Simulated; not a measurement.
Molecular dynamics of CH₄AlFS

Input file:

```yaml
crystal:
  periodic: [false, false, false]
  atoms:
    - { symbol: F, position_ang: [-1.799889, 1.328531, -0.025755] }
    - { symbol: Al, position_ang: [-0.245827, 1.050447, -0.403832] }
    - { symbol: C, position_ang: [0.666004, -0.243176, 0.614116] }
    - { symbol: S, position_ang: [-0.007197, -1.327217, -0.75642] }
    - { symbol: H, position_ang: [0.443671, 1.80342, -1.47222] }
    - { symbol: H, position_ang: [0.320904, -0.619199, 1.574507] }
    - { symbol: H, position_ang: [1.751448, -0.307765, 0.574791] }
    - { symbol: H, position_ang: [-1.129104, -1.68504, -0.105187] }
magnetization:
  spin_polarized: true
basis:
  gaussian: { orbitals: STO-3G }
hamiltonian:
  xc: { name: BHLYP }
md:
  timestep: 0.5
  n_steps: 100
  ensemble: nve
  temperature: 300.0
  initial_velocities: maxwell_boltzmann
  seed: 213681
  masses: [{ species: H, mass: 10.0 }]
```

Command:

```bash
$ dft run input.yaml --threads 1 --pin off --max-ram 2048MiB --backend cpu --events-out ev --progress --plain --runs-dir out
```

It starts from a relaxed structure.

Output, in part (one step line in 4, the closing report, with atoms numbered from 0):

```
md step     0: t =     0.00 fs  T =   300.0 K  F+E_penalty+E_count = -20999.62713789 eV  E_kin = 0.232668 eV  conserved = -20999.39446989 eV  (22 SCF iters)
md step     4: t =     2.00 fs  T =   274.0 K  F+E_penalty+E_count = -20999.60689470 eV  E_kin = 0.212486 eV  conserved = -20999.39440899 eV  (21 SCF iters)
md step     8: t =     4.00 fs  T =   214.7 K  F+E_penalty+E_count = -20999.56078774 eV  E_kin = 0.166517 eV  conserved = -20999.39427030 eV  (21 SCF iters)
md step    12: t =     6.00 fs  T =   164.4 K  F+E_penalty+E_count = -20999.52170705 eV  E_kin = 0.127524 eV  conserved = -20999.39418315 eV  (21 SCF iters)
md step    16: t =     8.00 fs  T =   149.7 K  F+E_penalty+E_count = -20999.51034619 eV  E_kin = 0.116124 eV  conserved = -20999.39422234 eV  (20 SCF iters)
md step    20: t =    10.00 fs  T =   159.2 K  F+E_penalty+E_count = -20999.51779788 eV  E_kin = 0.123461 eV  conserved = -20999.39433638 eV  (21 SCF iters)
md step    24: t =    12.00 fs  T =   159.2 K  F+E_penalty+E_count = -20999.51783015 eV  E_kin = 0.123434 eV  conserved = -20999.39439593 eV  (22 SCF iters)
md step    28: t =    14.00 fs  T =   132.2 K  F+E_penalty+E_count = -20999.49686352 eV  E_kin = 0.102530 eV  conserved = -20999.39433378 eV  (22 SCF iters)
md step    32: t =    16.00 fs  T =    96.4 K  F+E_penalty+E_count = -20999.46900184 eV  E_kin = 0.074770 eV  conserved = -20999.39423227 eV  (19 SCF iters)
md step    36: t =    18.00 fs  T =    81.3 K  F+E_penalty+E_count = -20999.45726989 eV  E_kin = 0.063053 eV  conserved = -20999.39421700 eV  (19 SCF iters)
md step    40: t =    20.00 fs  T =    92.0 K  F+E_penalty+E_count = -20999.46559810 eV  E_kin = 0.071313 eV  conserved = -20999.39428532 eV  (21 SCF iters)
md step    44: t =    22.00 fs  T =   108.8 K  F+E_penalty+E_count = -20999.47874406 eV  E_kin = 0.084409 eV  conserved = -20999.39433459 eV  (23 SCF iters)
md step    48: t =    24.00 fs  T =   116.8 K  F+E_penalty+E_count = -20999.48490546 eV  E_kin = 0.090593 eV  conserved = -20999.39431205 eV  (18 SCF iters)
md step    52: t =    26.00 fs  T =   121.7 K  F+E_penalty+E_count = -20999.48864603 eV  E_kin = 0.094389 eV  conserved = -20999.39425722 eV  (19 SCF iters)
md step    56: t =    28.00 fs  T =   139.3 K  F+E_penalty+E_count = -20999.50229078 eV  E_kin = 0.108049 eV  conserved = -20999.39424143 eV  (19 SCF iters)
md step    60: t =    30.00 fs  T =   174.0 K  F+E_penalty+E_count = -20999.52922622 eV  E_kin = 0.134932 eV  conserved = -20999.39429393 eV  (19 SCF iters)
md step    64: t =    32.00 fs  T =   209.6 K  F+E_penalty+E_count = -20999.55689954 eV  E_kin = 0.162526 eV  conserved = -20999.39437315 eV  (21 SCF iters)
md step    68: t =    34.00 fs  T =   222.1 K  F+E_penalty+E_count = -20999.56665225 eV  E_kin = 0.172251 eV  conserved = -20999.39440113 eV  (23 SCF iters)
md step    72: t =    36.00 fs  T =   203.6 K  F+E_penalty+E_count = -20999.55227626 eV  E_kin = 0.157939 eV  conserved = -20999.39433772 eV  (20 SCF iters)
md step    76: t =    38.00 fs  T =   173.5 K  F+E_penalty+E_count = -20999.52876995 eV  E_kin = 0.134530 eV  conserved = -20999.39423986 eV  (22 SCF iters)
md step    80: t =    40.00 fs  T =   160.6 K  F+E_penalty+E_count = -20999.51879464 eV  E_kin = 0.124582 eV  conserved = -20999.39421264 eV  (22 SCF iters)
md step    84: t =    42.00 fs  T =   173.1 K  F+E_penalty+E_count = -20999.52851886 eV  E_kin = 0.134229 eV  conserved = -20999.39428976 eV  (22 SCF iters)
md step    88: t =    44.00 fs  T =   187.7 K  F+E_penalty+E_count = -20999.53997055 eV  E_kin = 0.145579 eV  conserved = -20999.39439114 eV  (22 SCF iters)
md step    92: t =    46.00 fs  T =   174.3 K  F+E_penalty+E_count = -20999.52961297 eV  E_kin = 0.135205 eV  conserved = -20999.39440781 eV  (22 SCF iters)
md step    96: t =    48.00 fs  T =   128.0 K  F+E_penalty+E_count = -20999.49358072 eV  E_kin = 0.099262 eV  conserved = -20999.39431844 eV  (22 SCF iters)
md step   100: t =    50.00 fs  T =    75.8 K  F+E_penalty+E_count = -20999.45295637 eV  E_kin = 0.058749 eV  conserved = -20999.39420731 eV  (23 SCF iters)
Total energy: -20999.45306770 eV, -771.7156662976 hartree
Atom 0 at    -1.768142     1.236651    -0.050302 Å, force    -0.743589     0.070905     0.247178 eV/Å
Atom 1 at    -0.209970     1.035787    -0.380994 Å, force    -0.139531     0.958273    -1.005268 eV/Å
Atom 2 at     0.670480    -0.250488     0.580367 Å, force     1.080216    -0.746044     1.667696 eV/Å
Atom 3 at    -0.018109    -1.380742    -0.769488 Å, force    -0.568957     0.346116     1.265067 eV/Å
Atom 4 at     0.373837     1.883979    -1.438187 Å, force     0.230436    -0.055874    -0.028232 eV/Å
Atom 5 at     0.345123    -0.526612     1.609345 Å, force    -0.002775    -0.188979    -1.134708 eV/Å
Atom 6 at     1.776237    -0.268225     0.605084 Å, force    -0.725049    -0.259484    -0.483284 eV/Å
Atom 7 at    -1.235734    -1.503232    -0.136903 Å, force     0.869250    -0.124914    -0.528449 eV/Å
Dipole moment:     0.084918    -0.132474     0.126975 e Å
```

All steps were run. The conserved energy stayed within 0.036 meV per atom of its start (net change 0.033 meV per atom), so the integration is sound. A run of 0.05 ps of so small a system gives no equilibrium averages. Limits of this set-up: minimal basis.

The same pairs are bonded in the first frame and the last. Pairs count as bonded within 1.25 times the sum of covalent radii (0.12 Å more for H–H).

Last frame:

```xyz
8
Properties=species:S:1:pos:R:3
F -1.768 1.237 -0.050
Al -0.210 1.036 -0.381
C 0.670 -0.251 0.580
S -0.018 -1.381 -0.769
H 0.374 1.884 -1.438
H 0.345 -0.527 1.609
H 1.776 -0.268 0.605
H -1.236 -1.503 -0.137
```

The run took 4.5 min on 1 thread of Intel(R) Xeon(R) Processor @ 2.70GHz, on a shared host, peak memory 0.13 GiB.
